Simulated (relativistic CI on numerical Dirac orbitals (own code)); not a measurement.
## Sensitivity of the levels of Bh XXIX to α and to the nuclear radius

Computed by Dirac-Coulomb-Breit CI, orbitals from a KLI potential per configuration, derivatives by finite differences, unscaled Slater integrals, QED left out (own radial code, finite nucleus).

Configuration list (outside the closed core [Xe] 4f14): 5d¹⁰5f, 5d¹⁰6s, 5d¹⁰6p, 5d⁹5f², 5d⁹6s², 5d¹⁰6d, 5d⁹5f6s, 5d⁹6s6p. Levels of other configurations are missing.

With x = (α/α₀)² − 1 an excitation energy changes as ω = ω₀ + qx; K = 2q/ω₀ is the relative enhancement. Terms are leading LS components, so labels can repeat. The field-shift factor is F = δν/δ⟨r²⟩ for the transition from the lowest level.

Lowest level 5d¹⁰5f ²F°5/2.

```
        Level  ω₀ (cm⁻¹)    q (cm⁻¹)  F (GHz/fm²)
5d¹⁰5f ²F°7/2      50123       42310         22.5
 5d¹⁰6s ²S1/2      71091  -1.158e+06         6620
5d¹⁰6p ²P°1/2     427571  -1.053e+06         1360
5d¹⁰6p ²P°3/2     934978     -221800          216
 5d⁹5f² ⁴F3/2    1396096       -4376          183
 5d⁹5f² ⁴F5/2    1396590       -8425          183
 5d⁹5f² ⁴G7/2    1411550       -6645          184
5d⁹5f² ²K13/2    1426714      -11190          183
 5d⁹5f² ⁴G5/2    1430418       -7240          192
 5d⁹5f² ⁴H9/2    1431221       -8656          185
5d⁹5f² ⁴I11/2    1440940      -10110          185
 5d⁹5f² ⁴F7/2    1441974       30600          203
 5d⁹5f² ⁴D3/2    1444022       -2313          188
```

At this charge transitions that keep the count of f electrons are usually good to a few per cent. Terms inside the open d or f shell come out 10 to 20 % too wide with unscaled integrals. Levels that differ in their count of f electrons can be misplaced by several ten thousand cm⁻¹, since the correlation energy of f electrons is missing or only estimated; rates across such gaps can be off by orders of magnitude.

Problem. Which transition from the lowest level has the largest |K|?

Solution. 5d¹⁰6s ²S1/2 at 71091 cm⁻¹, K = -32.6.
